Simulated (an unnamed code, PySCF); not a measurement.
Energy difference 2 R1 → P1, each structure at its B3LYP-D3(BJ)/def2-SVP stationary point, reached from a drawn start (curvature not checked).
R1: H3O3Sn (SMILES [OH][Sn]([OH])[OH]), charge 0, multiplicity 2.
P1, H6O6Sn2 (charge 0, multiplicity 1):
| atom | x (Å) | y (Å) | z (Å) |
|---|---|---|---|
| O | -2.1621 | 1.5025 | -1.0243 |
| Sn | -1.3907 | -0.0733 | -0.0839 |
| O | -2.0010 | -1.6889 | -1.0740 |
| O | -2.2483 | -0.1465 | 1.7108 |
| Sn | 1.3913 | 0.0730 | 0.0839 |
| O | 2.2474 | 0.1531 | -1.7114 |
| O | 2.1651 | -1.5043 | 1.0197 |
| O | 1.9988 | 1.6860 | 1.0798 |
| H | -2.7661 | 1.9813 | -0.4361 |
| H | -2.4919 | -1.4302 | -1.8691 |
| H | -2.7466 | -0.9721 | 1.8114 |
| H | 2.7469 | 0.9784 | -1.8084 |
| H | 2.7655 | -1.9840 | 0.4285 |
| H | 2.4915 | 1.4251 | 1.8730 |

| level | reaction energy (kcal/mol) | cost |
|---|---|---|
| HF/def2-SVPD | -42.28 | - |
| HF/def2-TZVPPD | -43.40 | - |
| HF/def2-QZVPPD | -43.48 | - |
| SVWN5/def2-TZVPPD | -53.28 | ×0.9 |
| PBE/def2-TZVPPD | -42.50 | ×1 |
| PBE-D3(BJ)/def2-TZVPPD | -44.50 | ×1 |
| PBE-D4/def2-TZVPPD | -44.93 | ×1 |
| BLYP/def2-TZVPPD | -35.39 | ×1 |
| BLYP-D3(BJ)/def2-TZVPPD | -39.80 | ×1 |
| BLYP-D4/def2-TZVPPD | -39.72 | ×1 |
| r2SCAN/def2-TZVPPD | -45.89 | ×1 |
| r2SCAN-D3(BJ)/def2-TZVPPD | -46.73 | ×1 |
| r2SCAN-D4/def2-TZVPPD | -46.70 | ×1 |
| B3LYP/def2-TZVPPD | -42.82 | ×2 |
| B3LYP-D3(BJ)/def2-TZVPPD | -46.64 | ×2 |
| B3LYP-D4/def2-TZVPPD | -46.60 | ×2 |
| PBE0/def2-TZVPPD | -49.20 | ×2 |
| PBE0-D3(BJ)/def2-TZVPPD | -51.34 | ×2 |
| PBE0-D4/def2-TZVPPD | -51.50 | ×2 |
| M06-2X/def2-TZVPPD | -48.56 | - |
| wB97X-V/def2-TZVPPD | -55.68 | ×3 |
| wB97M-V/def2-TZVPPD | -52.44 | ×3 |
| MP2/def2-SVPD | -52.21 | - |
| MP2/def2-TZVPPD | -55.07 | ×0.9 |
| MP2/def2-QZVPPD | -56.53 | ×3 |
| MP2/CBS(def2-TZVPPD, def2-QZVPPD) | -57.54 | ×4 |
| SCS-MP2/def2-SVPD | -53.01 | - |
| SCS-MP2/def2-TZVPPD | -56.09 | - |
| SCS-MP2/def2-QZVPPD | -57.81 | - |
| CCSD/def2-SVPD | -51.41 | - |
| CCSD(T)/def2-SVPD | -51.47 | ×30* |
| MP2/CBS(def2-TZVPPD, def2-QZVPPD) + ΔCCSD(T)/def2-SVPD | -56.80 | ×30* |

P less R. No zero-point or thermal terms; singlets are restricted closed shells; open shells are unrestricted; no spin–orbit coupling. One arrangement of each flexible species, with no search for the lowest.

Correlated levels freeze the cores. In cc and def2 sets filled d and f shells under p-block atoms count as core. CBS: X⁻³ extrapolation of the correlation energy, Hartree–Fock from the larger set.

Codes used: unnamed code (Gaussian basis) for Hartree–Fock, density functionals and correlated methods; PySCF for M06-2X and the D3/D4 terms. All values are computed, each at the level named. Elements past Kr take the def2 small-core potentials, without spin–orbit coupling.

Costs are rough ratios of core time to PBE/def2-TZVPPD (about 27 s over the structures, on one shared machine); a dash marks a level with no comparable run of its own. A star marks coupled-cluster runs past 200 virtual orbitals, where the program's memory plan changes under this machine's limit, so their costs aren't comparable with smaller runs.

The unnamed code is an electronic-structure program.
